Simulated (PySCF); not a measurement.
The aim was a calculation of silicon monoxide (OSi), singlet, at a GFN2-xTB geometry with frozen-core DF-MP2/cc-pVTZ (PySCF).

The PySCF input:
```python
from pyscf import gto, scf, mp

mol = gto.M(
    atom='''
Si   -0.000000   -0.000000   -0.548582
O     0.000000    0.000000    0.960019
''',
    basis='cc-pvtz',
    charge=0,
    spin=0,
    verbose=4,
)

mf = scf.RHF(mol)
mf = mf.density_fit(auxbasis='def2-universal-jkfit')
mf.kernel()

pt = mp.MP2(mf)
pt.kernel(6)
print('E(MP2) = %.10f' % pt.e_tot)
```

What the program printed (banner, timings and long lists left out):

```
PySCF version 2.14.0

[INPUT] verbose = 4
[INPUT] num. atoms = 2
[INPUT] num. electrons = 22
[INPUT] charge = 0
[INPUT] spin (= nelec alpha-beta = 2S) = 0
[INPUT] symmetry False subgroup None
[INPUT] Mole.unit = angstrom
[INPUT] Symbol           X                Y                Z      unit          X                Y                Z       unit  Magmom
[INPUT]  1 Si     0.000000000000   0.000000000000  -0.548582000000 AA    0.000000000000   0.000000000000  -1.036669736866 Bohr   0.0
[INPUT]  2 O      0.000000000000   0.000000000000   0.960019000000 AA    0.000000000000   0.000000000000   1.814172984379 Bohr   0.0

nuclear repulsion = 39.2866288853315
number of shells = 18
number of NR pGTOs = 101
number of NR cGTOs = 64
basis = cc-pvtz
ecp = {}

******** <class 'pyscf.df.df_jk.DFRHF'> ********
method = DFRHF
initial guess = minao
damping factor = 0
level_shift factor = 0
DIIS = <class 'pyscf.scf.diis.CDIIS'>
diis_start_cycle = 1
diis_space = 8
diis_damp = 0
SCF conv_tol = 1e-09
SCF conv_tol_grad = None
SCF max_cycles = 50
direct_scf = False
Set gradient conv threshold to 3.16228e-05
Initial guess from minao.
******** <class 'pyscf.df.df.DF'> ********
auxbasis = def2-universal-jkfit
init E= -363.672425846107
  HOMO = -0.334563644922024  LUMO = -0.0124425313571458  gap/eV = 8.76536
cycle= 1 E= -363.694696574393  delta_E= -0.0223  |g|= 0.781  |ddm|= 1.19
  HOMO = -0.304827756455403  LUMO = 0.0319782260898061  gap/eV = 9.16496
cycle= 2 E= -363.676198530176  delta_E= 0.0185  |g|= 0.91  |ddm|= 0.845
  HOMO = -0.43607149548383  LUMO = 0.0341088077153872  gap/eV = 12.79426
cycle= 3 E= -363.838027788724  delta_E= -0.162  |g|= 0.0384  |ddm|= 0.406
  HOMO = -0.434032923726766  LUMO = 0.0455888654207998  gap/eV = 13.05117
cycle= 4 E= -363.838882798008  delta_E= -0.000855  |g|= 0.0101  |ddm|= 0.0568
  HOMO = -0.435064547513106  LUMO = 0.0452540424201827  gap/eV = 13.07013
cycle= 5 E= -363.838937998089  delta_E= -5.52e-05  |g|= 0.00227  |ddm|= 0.0147
  HOMO = -0.43507306620676  LUMO = 0.0451754317728639  gap/eV = 13.06823
cycle= 6 E= -363.838940677308  delta_E= -2.68e-06  |g|= 0.00041  |ddm|= 0.00378
  HOMO = -0.435129846558574  LUMO = 0.0451465917916577  gap/eV = 13.06899
cycle= 7 E= -363.838940739926  delta_E= -6.26e-08  |g|= 6.67e-05  |ddm|= 0.000611
  HOMO = -0.435115695451081  LUMO = 0.0451576703789364  gap/eV = 13.06890
cycle= 8 E= -363.838940743329  delta_E= -3.4e-09  |g|= 1.99e-05  |ddm|= 0.000153
  HOMO = -0.435111749276981  LUMO = 0.045159462723315  gap/eV = 13.06885
cycle= 9 E= -363.838940743676  delta_E= -3.46e-10  |g|= 9.01e-06  |ddm|= 3.7e-05
  HOMO = -0.435111066134441  LUMO = 0.0451591062758484  gap/eV = 13.06882
Extra cycle  E= -363.838940743713  delta_E= -3.76e-11  |g|= 5.02e-06  |ddm|= 8.34e-06
converged SCF energy = -363.838940743713

******** <class 'pyscf.mp.dfmp2.DFRMP2'> ********
nocc = 11, nmo = 64
E(DFRMP2) = -364.243107634305  E_corr = -0.404166890591209
E(SCS-DFRMP2) = -364.233262807468  E_corr = -0.39432206375494
E_corr(same-spin) = -0.104628698024436
E_corr(oppo-spin) = -0.299538192566773
E(MP2) = -364.2431076343
```

Q: What went wrong, and how is it mended?

A: The core count was passed to kernel() in place of the constructor. The run ends without an error, but with the wrong result: -364.24311 Eh against -364.17523 Eh for the correct input (-42.60 kcal/mol). Signs: all electrons are correlated (nocc = 11 in place of 5), with an MP2 correlation energy of -0.4042 Eh in place of -0.3363 Eh. Mend: mp.MP2(mf, frozen=6).
```diff
-pt = mp.MP2(mf)
-pt.kernel(6)
+pt = mp.MP2(mf, frozen=6)
+pt.kernel()
 print('E(MP2) = %.10f' % pt.e_tot)
```
